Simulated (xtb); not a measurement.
DMAc (C4H9NO), SMILES CC(=O)N(C)C. All values are semi-empirical tight-binding results from xtb (GFN2-xTB unless named), good for trends rather than for accurate numbers. Geometry: GFN2-xTB.

Optimised geometry:

Bond lengths (Å): C1–N2 1.445, C1–H7 1.092, C1–H8 1.088, C1–H9 1.093, N2–C3 1.442, N2–C4 1.357, C3–H10 1.089, C3–H11 1.095, C3–H12 1.089, C4–C5 1.514, C4–O6 1.216, C5–H13 1.086, C5–H14 1.088, C5–H15 1.087. Bond angles (°): N2–C1–H7 110.5, N2–C1–H8 107.8, N2–C1–H9 110.6, H7–C1–H8 109.3, H7–C1–H9 109.2, H8–C1–H9 109.4, C1–N2–C3 116.5, C1–N2–C4 119.2, C3–N2–C4 124.0, N2–C3–H10 111.2, N2–C3–H11 111.7, N2–C3–H12 108.7, H10–C3–H11 108.7, H10–C3–H12 108.2, H11–C3–H12 108.3, N2–C4–C5 116.0, N2–C4–O6 122.0, C5–C4–O6 122.1, C4–C5–H13 108.1, C4–C5–H14 110.5, C4–C5–H15 111.0, H13–C5–H14 108.8, H13–C5–H15 109.4, H14–C5–H15 109.0.
Charge 0, spin multiplicity 1.

| Item | Value |
|---|---|
| orbital gap | 5.09 eV |
| dipole moment | 4.53 D |
| zero-point energy | 79.7 kcal/mol |
| G − E(el) at 298.15 K (modified RRHO) | 59.9 kcal/mol |
| static polarisability (D4 model) | 62.5 bohr³ |
| solvation energy, GFN2-xTB/ALPB(water) | -6.2 kcal/mol |
| solvation energy, GFN2-xTB/ALPB(thf) | -8.5 kcal/mol |

Computed IR lines (harmonic; lines under 4 % of the strongest left out, lines within 3 cm⁻¹ merged):
ν (cm⁻¹): 997 (w), 1161 (m), 1385 (w), 1397 (w), 1429 (w), 1725 (vs), 2930 (w), 2959 (w), 2977 (w) (against the strongest line: vs over 80 %, s over 45 %, m over 15 %, w over 4 %, vw less)

Problem. Give the atomic charges and the Wiberg bond orders between heavy atoms. (An estimate is asked for; the answer gives what the named calculation found.)

Solution. charges (e) C1 -0.05, N2 -0.10, C3 -0.05, C4 0.27, C5 -0.14, O6 -0.45, H7 0.04, H8 0.09, H9 0.04, H10 0.06, H11 0.05, H12 0.06, H13 0.07, H14 0.05, H15 0.05. Bond orders C1–N2 1.00, N2–C3 1.01, N2–C4 1.24, C4–C5 0.98, C4–O6 1.67.
